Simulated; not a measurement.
**One reagent, a row of partners**

Four-centre ligand exchange: H₂O meets different compounds of Si. Each row is one chosen step, not always the lowest open to these reactants.

Gas-phase electronic energies, without zero-point energy, by CCSD(T) at an estimated basis limit (MP2 extrapolated from triple and quadruple zeta, plus CCSD(T) − MP2 in triple zeta); the program, def2-TZVPP and QZVPP, frozen cores, on PBE0-D4/def2-TZVP structures. Extrapolation: Hartree–Fock as exp(−7.88 √X), correlation as X^−2.97. All energies, in kcal/mol, count from the separated reactants, without counterpoise correction; the start and end structures are the complexes reached by relaxing down from the saddle, and deeper ones may exist. Brackets give SMILES, or, where every atom is bracketed, only which atoms are joined. Steps whose reference was doubtful or whose search ended elsewhere are left out.

| reactants | products | broken | formed | start structure | saddle | end structure |
| --- | --- | --- | --- | --- | --- | --- |
| Si₄H₉F ([F][Si]([SiH3])([SiH3])[SiH3]) + H₂O | Si₃H₇OF ([OH][Si]([F])([SiH3])[SiH3]) + SiH₄ | H–O, Si–Si | H–Si, O–Si | -4.25 | 33.08 | -24.86 |
| CH₇NSi ([CH3][NH][SiH3]) + H₂O | SiH₄O ([OH][SiH3]) + CH₅N ([CH3][NH2]) | H–O, N–Si | H–N, O–Si | -5.49 | 19.10 | -14.51 |
| SiH₄S ([SiH3][SH]) + H₂O | SiH₄O ([OH][SiH3]) + H₂S | H–O, S–Si | H–S, O–Si | -3.42 | 24.55 | -8.99 |
| SiNH₄Cl ([NH2][SiH2][Cl]) + H₂O | SiNH₅O ([NH2][SiH2][OH]) + HCl | Cl–Si, H–O | Cl–H, O–Si | -2.94 | 14.18 | -3.91 |
| SiF₄ ([F][Si]([F])([F])[F]) + H₂O | SiHOF₃ ([OH][Si]([F])([F])[F]) + HF | F–Si, H–O | F–H, O–Si | -3.76 | ? | 2.80 |
| SiNH₄F ([NH2][SiH2][F]) + H₂O | SiNH₅O ([NH2][SiH2][OH]) + HF | F–Si, H–O | F–H, O–Si | -3.09 | 25.99 | 3.19 |

Question: What is the height of the saddle for SiF₄ ([F][Si]([F])([F])[F]) + H₂O? (Judge from chemistry; the value comes from the calculation.)

Answer: Computed: 26.46 kcal/mol relative to the separated reactants, between the members at 25.99 and 33.08; above its start structure the barrier is 26.46 − (-3.76) ≈ 30.22 kcal/mol.

The T1 diagnostic stays at or below 0.015.

For scale, one of the runs: CCSD(T)/def2-TZVPP, 384 basis functions, launched by `dft run in.yaml --threads 4 --pin off --events-out ev --progress --plain --max-ram 41984MiB --backend cuda --devices 0, --max-vram 37GiB`. Time: 9.5 s of wall clock on 4 CPU threads of an AMD EPYC 7R13 and a share of one NVIDIA H100; the host was shared. Peak host memory: 0.89 GiB.
